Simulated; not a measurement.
Cm IV, configuration [Rn] 5f7 (the NIST ground configuration). Method: Dirac Kohn-Sham, LDA (Slater exchange, VWN5 correlation), spin-unpolarised, spherical densities, point nucleus; open shells are shared between the two j in proportion to 2j + 1; computed with a radial shooting solver on a logarithmic mesh with Libxc functionals.

Spin-orbit splittings of the eigenvalues, e(l+1/2) - e(l-1/2), with zeta = 2 splitting/(2l+1) and mean radii in bohr:

| shell | occ. | splitting (eV) | zeta (eV) | <r> j=l-1/2 | <r> j=l+1/2 |
|---|---|---|---|---|---|
| 2p | 6 | 4740 | 3160 | 0.04255 | 0.05335 |
| 3p | 6 | 1104 | 736.2 | 0.1292 | 0.1486 |
| 3d | 10 | 218.4 | 87.35 | 0.1278 | 0.1334 |
| 4p | 6 | 294.4 | 196.2 | 0.2962 | 0.3340 |
| 4d | 10 | 53.27 | 21.31 | 0.3289 | 0.3399 |
| 4f | 14 | 14.39 | 4.111 | 0.3251 | 0.3304 |
| 5p | 6 | 73.81 | 49.20 | 0.6345 | 0.7148 |
| 5d | 10 | 11.00 | 4.400 | 0.7895 | 0.8174 |
| 5f | 7 | 1.429 | 0.4082 | 1.187 | 1.219 |
| 6p | 6 | 12.29 | 8.194 | 1.487 | 1.718 |
| 6d | 0 | 1.009 | 0.4036 | 2.340 | 2.429 |
| 6f | 0 | 0.07007 | 0.02002 | 4.876 | 4.931 |
| 7p | 0 | 2.277 | 1.518 | 3.501 | 3.920 |

Run time: the calculation behind this took 0.36 s (wall time) on one thread (processor not recorded).
